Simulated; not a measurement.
`[NH2][Zn][AlH][Cl]` + HCl → `[Cl][AlH][Cl]` + `[NH2][ZnH]` at 298.15 K and 1 bar (cleavage of the Al–Zn bond).

Computed with an electronic-structure code on PBE0-D4/def2-TZVP structures; ΔE is electronic, products minus reactants. CCSD(T)/CBS is the MP2 limit (def2-TZVPP, def2-QZVPP) plus CCSD(T) − MP2 in def2-TZVPP, frozen cores. This one scheme is used for every species. Scalar relativity is left out up to krypton. One conformer a species, not always the lowest.

```tsv
species	CCSD(T)/CBS energy (Eh)	H − E (kJ/mol)	S (J/(mol·K))
`[NH2][Zn][AlH][Cl]`	-2536.75835	109.3	375.0
HCl	-460.38127	26.6	186.8
`[Cl][AlH][Cl]`	-1162.30651	39.7	288.7
`[NH2][ZnH]`	-1834.88092	93.2	261.0
```

H − E and S are ideal-gas, rigid-rotor, harmonic terms from PBE0-D4/def2-TZVP, for one conformer and one mirror image of each species. 1 Eh = 2625.50 kJ/mol, R = 8.31446 J/(mol·K).

Problem. By hand: ΔE, ΔH, ΔS and ΔG.

Solution. ΔE = (-1162.30651) + (-1834.88092) − (-2536.75835) − (-460.38127) = -0.04781 Eh = -125.5 kJ/mol. Δ(H − E) = 39.7 + 93.2 − 109.3 − 26.6 = -3.0, so ΔH = -128.5 kJ/mol. ΔS = 288.7 + 261.0 − 375.0 − 186.8 = -12.1 J/(mol·K). ΔG = -128.5 − 298.15 × (-12.1)/1000 = -124.9 kJ/mol.

Problem. By hand: the equilibrium constant, and the temperature at which ΔG would vanish if ΔH and ΔS stayed fixed.

Solution. log₁₀ K = −ΔG/(RT ln 10) = 21.9. ΔG = 0 at ΔH/ΔS = 10620 K, far beyond where these terms or the molecules hold.

The number of gas molecules stays the same, so ΔS is small and ΔH decides. A doubt of 5 kJ/mol in ΔE shifts log₁₀ K by 0.9 here. Other conformers and mirror images would add mixing entropy, several J/(mol·K) or more a flexible species. These are equilibria of isolated gas molecules and say nothing of rates. Largest T1 diagnostic: 0.016 (customary marks: 0.02 for closed shells, 0.045 for open ones).

Wall-clock times of runs on species here (2 to 7 atoms): PBE0-D4/def2-TZVPP single point (4 runs), 0.2 to 4.1 s each; CCSD(T)/def2-TZVPP single point (2 runs), 0.25 to 2.4 s each; PBE0-D4/def2-TZVP relaxation (4 runs), 0.65 s to 1.9 min each; CCSD(T)/def2-QZVPP single point (2 runs), 0.95 to 18 s each; PBE0-D4/def2-TZVP vibrational analysis (4 runs), 1.5 s to 2.1 min each. They ran on 2 to 4 threads of Arm Neoverse V2 (where recorded). Some hosts were shared with other jobs. The program was a development build.
